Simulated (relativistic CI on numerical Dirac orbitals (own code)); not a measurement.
Method of calculation: Dirac-Coulomb-Breit CI, orbitals from a KLI potential per configuration, model QED (radiative potential, 1s self-energy scaled to tabulated hydrogen-like ionisation energies), unscaled Slater integrals (own radial code, finite nucleus).

The strongest absorption lines from the ground level of an ion, among the configurations computed and to levels below about 3720 eV (vacuum wavelength in Å, gf): 5.7100 (0.12), 7.8727 (0.12), 8.0062 (0.64), 8.4890 (0.69), 9.4061 (0.63), 23.692 (3.2), 29.587 (0.57), 35.113 (0.0028).

Question: Which ion is it?
A. Lv LXXI
B. Rg LXVI
C. Sg LXIII
D. Sg LXI

Answer: D. Sg LXI has 46 electrons and the ground level 4s²4p⁶4d¹⁰ ¹S0; the strongest line goes to 4s²4p⁶4d⁹4f ¹P°1. The pattern of lines fixes the number of electrons, and along that sequence the line energies rise steadily with the charge (about as its square where n changes within one kind of shell, about linearly where n is kept but much faster in heavy ions where fine structure, which grows about as Z⁴, sets the gap, and irregularly where shells cross), which fixes Z. Configurations outside the model, such as inner-shell arrays, can give stronger lines. At this charge energies of transitions that change n are usually good to better than 1 %, and those within a shell (Δn = 0) to a few per cent.

LS names give the leading component of a level, which can be under half, so a name can repeat, a term be missing and a line seem to break the LS rules.

The calculation behind this took 3.2 s of wall time on one thread of Arm Neoverse N1. The host was shared with other jobs.
